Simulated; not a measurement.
C3H8OSi can be A, `C[Si]1(C)CO1`, or B, `OC/C=C/[SiH3]`.

Program: an electronic-structure code. Geometries: PBE0-D4/def2-TZVP. ΔE: electronic, gas phase. CCSD(T)/CBS is the MP2 limit (def2-TZVPP, def2-QZVPP) plus CCSD(T) − MP2 in def2-TZVPP, frozen cores. DFT in def2-TZVPP. Each species was taken in one conformer, which may not be the lowest.

Q: Which isomer does CCSD(T)/CBS put lower? Give the gap. (Best estimate.)

A: the program gave: A, by 31.7 kcal/mol.

Q: Give E(B) − E(A) in kcal/mol with r2SCAN-D4, CCSD/def2-TZVPP, CCSD(T)/def2-SVP, PBE-D4, LDA (SPW92), PBE0-D4, B2PLYP. (An estimate is asked.)

A: the program gave: r2SCAN-D4 35.8, CCSD/def2-TZVPP 30.4, CCSD(T)/def2-SVP 20.6, PBE-D4 33.9, LDA (SPW92) 35.2, PBE0-D4 34.0, B2PLYP 31.5. None reverses the order clearly.

Q: Does the order hold for the free energy at 298.15 K (harmonic terms from PBE0-D4)? (An estimate is asked.)

A: Computed: Yes: G(B) − G(A) = +29.0 kcal/mol, for one conformer each.

Largest T1 diagnostic: 0.012.

In def2-TZVPP, CCSD(T) changes the Hartree–Fock value by +7.3 kcal/mol (the triples alone add +0.5 kcal/mol) and MP2 changes it by +10.8 kcal/mol. At CCSD(T), def2-SVP lies −11.1 kcal/mol from the extrapolated value and def2-TZVPP −0.9 kcal/mol.

Wall-clock times of runs on species here (13 atoms): PBE-D4/def2-TZVPP single point (2 runs), 2.8 to 4.5 s each; CCSD(T)/def2-TZVPP single point (2 runs), 3.7 to 5.8 min each. They ran on 4 threads of Arm Neoverse N1 or Arm Neoverse V1. The hosts were shared, and the program was a development build.
